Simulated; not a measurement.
Ionisation of the berkelium ion Bk+, [Rn] 5f9 7s1, to [Rn] 5f9 as the strength of local exchange is varied. Calculated with a radial shooting solver on a logarithmic mesh with Libxc functionals: scalar-relativistic Kohn-Sham, Slater X-alpha exchange (alpha = 2/3 is LDA exchange), no correlation, spin-polarised, spherical densities, point nucleus; open shells are filled with parallel spins first (spin-orbit coupling, left out, can overturn this in heavy ions).

alpha  E(Bk+) (hartree)  exchange (hartree)  IE (eV)  -e of the level emptied (eV)  <r> of it (bohr)
0.562       -31973.1236           -415.6000   11.390                    8.619 (7s)             3.697
0.654       -32041.8550           -484.7395   11.941                    9.191 (7s)             3.621
0.667       -32051.5798           -494.5340   12.021                    9.274 (7s)             3.610
0.698       -32074.7821           -517.9148   12.211                    9.474 (7s)             3.585
0.827       -32171.5244           -615.5821   13.024                   10.333 (7s)             3.483
x           -32268.5734           -713.8499   13.867                   11.232 (7s)             3.387

Which alpha was used in the last row?

Answer. alpha = 0.956. NIST Atomic Spectra Database: 11.9 +/- 0.4 eV (semi-empirical). The Delta-SCF value meets it near alpha = 0.65. Open shells are spherical and high-spin; term and fine-structure splittings are not resolved. Spin-orbit splitting is averaged out at the scalar-relativistic level.

Cost: 12 timed runs behind this took 0.35 to 0.37 s of wall time each (median 0.36 s), on one thread (processor not recorded).
